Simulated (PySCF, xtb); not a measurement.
C3H8OSi, SMILES C1C(C1)(O)[SiH3]. The values are those of a single conformer.

Harmonic wavenumbers (cm⁻¹) from GFN2-xTB run with xtb 6.7.1 at its own minimum, in rising order: 96, 191, 220, 229, 340, 389, 545, 565, 581, 764, 780, 792, 799, 889, 908, 938, 1028, 1060, 1075, 1149, 1202, 1223, 1334, 1426, 1471, 2229, 2269, 2298, 3076, 3083, 3089, 3107, 3545.

Task: What does PBE-D3(BJ)/def2-SVP (PySCF) give at its own minimum? (An estimate is asked for; the answer gives what the named calculation found.)

Result: 153, 194, 204, 326, 348, 400, 548, 607, 640, 747, 850, 865, 884, 894, 911, 914, 965, 1010, 1026, 1133, 1196, 1212, 1297, 1367, 1422, 2146, 2155, 2174, 3056, 3062, 3151, 3162, 3680. Paired by order, the mean absolute difference is 46 cm⁻¹ and the zero-point energies are 61.0 and 61.0 kcal/mol.
